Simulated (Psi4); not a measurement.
MP2, SCS-MP2 and SOS-MP2 from spin components

System: H2P (SMILES [PH2-]), charge -1, singlet, geometry from GFN2-xTB (a gas-phase anion, which may not be bound at this level). Level: MP2/3-21G (Psi4 1.11). Sums are taken with unrounded values, so a last digit can differ.

Here is a job for Psi4.
```
memory 2 GB

molecule {
-1 1
  P    -0.00149906    0.07431072    0.08210974
  H     0.97078349   -0.55479397   -0.60060040
  H    -0.94829753   -0.55986685   -0.63104570
}

set basis 3-21g

energy('mp2')
print_variables()
```

It gave an SCF energy of -340.100696 Eh, a same-spin correlation energy of -0.008828 Eh and an opposite-spin one of -0.052698 Eh.

Q: Work out the MP2, SCS-MP2 (6/5 and 1/3) and SOS-MP2 (1.3 and 0) correlation and total energies.

A: MP2: -0.052698 + (-0.008828) = -0.061525 Eh, total -340.162221 Eh, as the program printed. SCS-MP2: 1.2 × (-0.052698) + (-0.008828)/3 = -0.066180 Eh, total -340.166875 Eh. SOS-MP2: 1.3 × (-0.052698) = -0.068507 Eh, total -340.169203 Eh. Opposite spins carry 86 % of the MP2 correlation; same-spin pairs are already kept apart by exchange.
